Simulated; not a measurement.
Reactions of H5NOSSeSi (`N[Si](O)(S)[SeH]`).

Computed with an electronic-structure code on PBE0-D4/def2-TZVP structures; ΔE is electronic, products minus reactants. CCSD(T)/CBS adds triple-zeta CCSD(T) − MP2 to the extrapolated MP2 energy (def2 sets, frozen cores). This one scheme is used for every species. For Ga, Ge, Se outer-core shells are correlated without core-valence functions, which leaves a few kJ/mol of doubt a bond. Scalar relativity is left out up to krypton. Each species was taken in one conformer, which may not be the lowest.

Order these by ΔE at CCSD(T)/CBS, lowest first. (Best estimate.)
A. `N[Si](O)(S)[SeH]` + `C[O][GeH]([F])[F]` → `C[O][Ge]([F])([F])[SeH]` + `N[SiH](O)S`
B. `N[Si](O)(S)[SeH]` + `N=CC1CO1` → `[SeH]C1CO1` + `N=C[Si](N)(O)S`
C. `N[Si](O)(S)[SeH]` + `OC=S` → `OC(=S)[SeH]` + `N[SiH](O)S`
D. `N[Si](O)(S)[SeH]` + `CNC` → `CNC[SeH]` + `N[SiH](O)S`
E. `N[Si](O)(S)[SeH]` + `[CH3][GaH][F]` → `[CH3][Ga]([F])[SeH]` + `N[SiH](O)S`
F. `N[Si](O)(S)[SeH]` + `C=C(F)[SiH3]` → `C=C(F)[SiH2][SeH]` + `N[SiH](O)S`

E (-0.42 eV), F (+0.08 eV), A (+0.18 eV), C (+0.82 eV), B (+1.11 eV), D (+1.20 eV).

Largest T1 diagnostic: 0.018, for `OC=S`.

Wall times of runs on species here: PBE0-D4/def2-TZVP vibrational analysis (11 runs), 22 s to 3.4 min each. They ran on 2 to 4 threads of various AMD EPYC, Arm Neoverse and Intel Xeon processors (where recorded), plus one NVIDIA H100 GPU for one of the runs. Some shared hosts and GPUs; development build.
